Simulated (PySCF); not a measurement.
These 2 structures share the formula C4H2ClF. Theory: PySCF 2.14.0, PBE0-D3(BJ)/def2-SVP geometry optimisation, gas phase. One conformer each; no zero-point energy, no entropy. No frequencies were run at this level. Point groups hold within 0.08 Å.

Task: Order them by energy at this level, lowest first, and give relative energies in kcal/mol.
A. `C#C/C(Cl)=C\F`
B. `C#C/C=C(/F)Cl`

Result: B (0.0), A (4.7).

```
       SMILES      E (Eh)  E rel (kcal/mol)  dipole (D)  point group     A, B, C (MHz)
C#C/C=C(/F)Cl  -712.80855               0.0        0.63           Cs  4998, 2036, 1447
C#C/C(Cl)=C\F  -712.80099               4.7        0.28           Cs  3472, 2424, 1427
```

Task: As an exercise, what shares would exp(−E/RT) give at 1000 K from these electronic energies alone (no entropy, no degeneracies)?

Result: RT = 1.987 kcal/mol: C#C/C=C(/F)Cl 91.6 %, C#C/C(Cl)=C\F 8.4 %.

***

These 2 structures share the formula C6H5Br. Computed with PBE0-D3(BJ)/def2-SVP geometry optimisation, gas phase in PySCF. One conformer each; no zero-point energy, no entropy. No frequencies were run at this level. Point groups hold within 0.08 Å.

Problem. Order them by energy at this level, lowest first, and give relative energies in kcal/mol.
A. `C1C(=CBr)C=CC=1`
B. bromobenzene (`Brc1ccccc1`)

Solution. B (0.0), A (36.0).

As drawn, the lower has an aromatic ring, which the higher lacks; the higher has a C=C bond outside aromatic rings, which the lower lacks.

| SMILES | E (Eh) | E rel (kcal/mol) | dipole (D) | point group | A, B, C (MHz) |
| --- | --- | --- | --- | --- | --- |
| Brc1ccccc1 | -2804.76361 | 0.0 | 1.62 | C2v | 5679, 995.2, 846.8 |
| BrC=C1C=CC=C1 | -2804.70619 | 36.0 | 0.68 | Cs | 6921, 825.4, 737.5 |

Run times: 4 timed runs behind this (PBE0-D3(BJ)/def2-SVP geometry optimisation; inputs of 8 to 12 atoms) took 20 to 75 s of wall time each, on one thread of Arm Neoverse V2 (where recorded). Some hosts were shared, so the times are rough.
